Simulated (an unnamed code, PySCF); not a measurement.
Gas-phase reaction R1 → P1, each structure at its B3LYP-D3(BJ)/def2-TZVP stationary point, reached from a drawn start; harmonic modes at that level show minima.
R1, H9NOSn2 (SMILES N.[SnH3][O][SnH3]) (charge 0, multiplicity 1):
```json
[
 {"atom": "O", "x (Å)": "0.5098", "y (Å)": "0.2576", "z (Å)": "0.0161"},
 {"atom": "Sn", "x (Å)": "-1.3080", "y (Å)": "-0.0847", "z (Å)": "0.7617"},
 {"atom": "H", "x (Å)": "-1.4557", "y (Å)": "-1.7025", "z (Å)": "1.2844"},
 {"atom": "H", "x (Å)": "-2.5170", "y (Å)": "0.4956", "z (Å)": "-0.2937"},
 {"atom": "H", "x (Å)": "-1.2825", "y (Å)": "0.9370", "z (Å)": "2.1675"},
 {"atom": "Sn", "x (Å)": "1.8873", "y (Å)": "1.4560", "z (Å)": "0.7584"},
 {"atom": "H", "x (Å)": "1.2625", "y (Å)": "3.0521", "z (Å)": "0.7981"},
 {"atom": "H", "x (Å)": "3.1989", "y (Å)": "1.3104", "z (Å)": "-0.3297"},
 {"atom": "H", "x (Å)": "2.2974", "y (Å)": "0.9124", "z (Å)": "2.3319"},
 {"atom": "N", "x (Å)": "-0.8026", "y (Å)": "-1.5884", "z (Å)": "-1.6723"},
 {"atom": "H", "x (Å)": "0.0920", "y (Å)": "-1.1105", "z (Å)": "-1.6085"},
 {"atom": "H", "x (Å)": "-0.6412", "y (Å)": "-2.5882", "z (Å)": "-1.6611"},
 {"atom": "H", "x (Å)": "-1.2409", "y (Å)": "-1.3467", "z (Å)": "-2.5527"}
]
```
P1, H9NOSn2 (SMILES [NH2][SnH3].[OH][SnH3]) (charge 0, multiplicity 1):
```xyz
13

Sn    -1.340    -1.347    -0.088
H     -2.484    -2.509    -0.635
H     -1.340    -0.026    -1.198
H     -1.773    -0.790     1.469
N      0.427    -2.362     0.046
H      1.196    -1.703     0.085
H      0.580    -2.993    -0.732
Sn     0.740     2.330    -0.179
H     -0.854     2.891     0.071
H      1.084     1.950    -1.801
H      1.897     3.374     0.531
O      0.922     0.563     0.735
H      0.944     0.622     1.695
```

P less R. No zero-point or thermal terms; no spin–orbit coupling. One arrangement of each flexible species, with no search for the lowest. No counterpoise correction.

Cores are frozen in the correlated methods. In cc and def2 sets filled d and f shells under p-block atoms count as core.

Run with the unnamed code (Gaussian orbitals); PySCF for the D3/D4 terms. All values are computed, each at the level named. Elements past Kr take the def2 small-core potentials, without spin–orbit coupling.

```csv
level,reaction energy (kcal/mol)
HF/def2-SVPD,9.20
r2SCAN/def2-TZVPPD,9.39
BHLYP/def2-TZVPPD,8.86
BHLYP-D3(BJ)/def2-TZVPPD,9.02
BHLYP-D4/def2-TZVPPD,9.17
CAM-B3LYP/def2-TZVPPD,8.75
CCSD/def2-SVPD,(withheld)
CCSD/def2-TZVPPD,(withheld)
CCSD(T)/def2-TZVPPD,(withheld)
```

**Question.** Fill in the missing entries.

**Answer.** 
- CCSD/def2-SVPD, reaction energy (kcal/mol): 9.87
- CCSD/def2-TZVPPD, reaction energy (kcal/mol): 9.15
- CCSD(T)/def2-TZVPPD, reaction energy (kcal/mol): 9.45

The unnamed code is an electronic-structure program.
